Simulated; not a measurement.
InF3 adduct: PBE-D4/def2-TZVP single points on relaxed structures, gas phase. Core potentials for In, no spin–orbit coupling. Binding counts from free atoms in the multiplicity of their measured ground term, without zero-point energy. The structures are stationary points that may keep the symmetry of their start. Remarks come from the PBE and PBE0 runs and from stability tests at other levels; not every state was tested. HOMO above LUMO (over both spins in singlets and doublets, within one spin in higher multiplets; at PBE or PBE0), or a gap under 0.15 eV within one spin, warns that the state may not be the lowest or that an electron is smeared out.

```csv
species,atoms,state,geometry,HOMO (eV),LUMO (eV),gap (eV),vertical IE (eV),vertical triplet (eV),binding per atom (eV),point group (within 0.1 Å),remarks
In(H2S)F3 (InH2SF3),7,singlet,PBE-D4/def2-SVP,-8.24,-3.64,4.60,11.22,4.68,3.11,–,"gap within one spin near zero at PBE or PBE0 (+1 doublet), gap within one spin near zero at PBE or PBE0 (triplet)"
In(NH3)F3 (InNF3H3),8,singlet,PBE0-D4/def2-SVP,-8.06,-2.79,5.27,11.39,5.33,3.44,C3v,"gap within one spin near zero at PBE or PBE0 (+1 doublet), gap within one spin near zero at PBE or PBE0 (triplet)"
In(PH3)F3 (InPH3F3),8,singlet,r2SCAN-D4/def2-SVP,-8.14,-3.00,5.14,11.02,5.08,3.05,–,gap within one spin near zero at PBE or PBE0 (triplet)
In(IMe)F3 (C5H8F3InN2),19,singlet,PBE-D4/def2-SVP,-7.17,-2.11,5.06,9.65,4.71,4.39,–,"gap within one spin near zero at PBE or PBE0 (+1 doublet), gap within one spin near zero at PBE or PBE0 (triplet)"
```

Question: Estimate the rows for In(H2O)F3 (InOF3H2) (singlet, PBE0-D4/def2-SVP geometry); In(OEt2)F3 (C4H10F3InO) (singlet, PBE-D4/def2-SVP geometry).

Answer: 
| species | atoms | state | geometry | HOMO (eV) | LUMO (eV) | gap (eV) | vertical IE (eV) | vertical triplet (eV) | binding per atom (eV) | point group (within 0.1 Å) | remarks |
| --- | --- | --- | --- | --- | --- | --- | --- | --- | --- | --- | --- |
| In(H2O)F3 (InOF3H2) | 7 | singlet | PBE0-D4/def2-SVP | -8.55 | -3.44 | 5.11 | 11.92 | 5.14 | 3.44 | Cs | gap within one spin near zero at PBE or PBE0 (+1 doublet), gap within one spin near zero at PBE or PBE0 (triplet) |
| In(OEt2)F3 (C4H10F3InO) | 19 | singlet | PBE-D4/def2-SVP | -7.59 | -3.19 | 4.40 | 10.36 | 4.82 | 3.98 | – | gap within one spin near zero at PBE or PBE0 (+1 doublet), gap within one spin near zero at PBE or PBE0 (triplet) |

The gap (eV) runs from 4.40 (In(OEt2)F3) to 5.27 (In(NH3)F3). The vertical IE (eV) runs from 9.65 (In(IMe)F3) to 11.92 (In(H2O)F3). The vertical triplet (eV) runs from 4.68 (In(H2S)F3) to 5.33 (In(NH3)F3).

Wall times, where recorded: PBE0-D4/def2-TZVP single point (6 runs, 7 to 19 atoms), 1.9 to 17 s each on 2 to 4 threads, plus one NVIDIA H100 GPU for one of the runs; PBE-D4/def2-TZVP single point (19 runs, 7 to 19 atoms), 1.4 to 72 s each on 2 to 4 threads, plus one NVIDIA H100 GPU for 3 of the runs; r2SCAN-D4/def2-SVP relaxation (8 atoms), 14 s on 4 threads; PBE0-D4/def2-SVP relaxation (2 runs, 7 to 8 atoms), 10 to 44 s each on 4 threads; PBE-D4/def2-SVP relaxation (3 runs, 7 to 19 atoms), 14 to 54 s each on 2 to 4 threads, plus one NVIDIA H100 GPU for one of the runs. They ran on 2 to 4 threads of various AMD EPYC and Arm Neoverse processors, plus one NVIDIA H100 GPU for 5 of the runs. This isn't a like-for-like benchmark. The hosts and some GPUs were shared, so the times are rough. The program was a development build.
